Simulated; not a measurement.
Consider the redistribution: `[F][In]([F])[SiH3]` + `N=C(F)O[SiH3]` → `[F][In]([F])[O][SiH3]` + `N=C(F)[SiH3]`.

Calculated with an electronic-structure code (gas phase, PBE0-D4/def2-TZVP geometries, no zero-point term in ΔE). CCSD(T)/CBS adds triple-zeta CCSD(T) − MP2 to the extrapolated MP2 energy (def2 sets, frozen cores). DFT in def2-TZVPP. B3LYP here is the variant with VWN-RPA as its local correlation; programs differ in this. HSE06 is defined as in plane-wave codes. Elements past krypton have def2 core potentials. For In outer-core shells are correlated without core-valence functions, which leaves a few kJ/mol of doubt a bond. Each species was taken in one conformer, which may not be the lowest.

| level | ΔE (kcal/mol) |
| --- | --- |
| PBE-D4 | 7.7 |
| BLYP-D4 | 4.0 |
| B3LYP-D4 | 5.0 |
| PBE-QIDH | 5.2 |
| HSE06 | 8.2 |
| CCSD(T)/def2-SVP | 4.3 |
| HF/def2-TZVPP | 2.4 |
| CCSD/def2-TZVPP | 2.1 |

(1) What does CCSD(T)/CBS give? (An estimate is asked.)

Largest T1 diagnostic among the species: 0.017.

Answers

(1) Computed: +0.5 kcal/mol. The listed levels differ from it by 7.2, 3.5, 4.5, 4.7, 7.7, 3.8, 1.9, 1.6 kcal/mol.

From r2SCAN to r2SCAN0 (25 % exact exchange), in def2-TZVPP and without D4, ΔE moves by +1.2 kcal/mol. Leaving LDA and LC-ωPBE aside and taking each functional with its dispersion term where it has one, the values, not all of them listed here, spread over 5.6 kcal/mol, from B2PLYP to PBE0-D4. LDA lies +5.9 kcal/mol from PBE without D4.

CCSD(T)/CBS has its own doubt, a few kJ/mol and more with outer-core shells, so smaller differences from it don't rank the levels.

Wall times of runs on species here (7 to 9 atoms): BLYP-D4/def2-TZVPP single point (4 runs), 1.8 to 4.6 s each on 2 to 4 threads; CCSD(T)/def2-TZVPP single point (4 runs), 2.5 s to 3 min each on 2 to 4 threads, plus one NVIDIA H100 GPU for one of the runs. They ran on various AMD EPYC, Arm Neoverse and Intel Xeon processors. The hosts and some GPUs were shared, and the program was a development build.
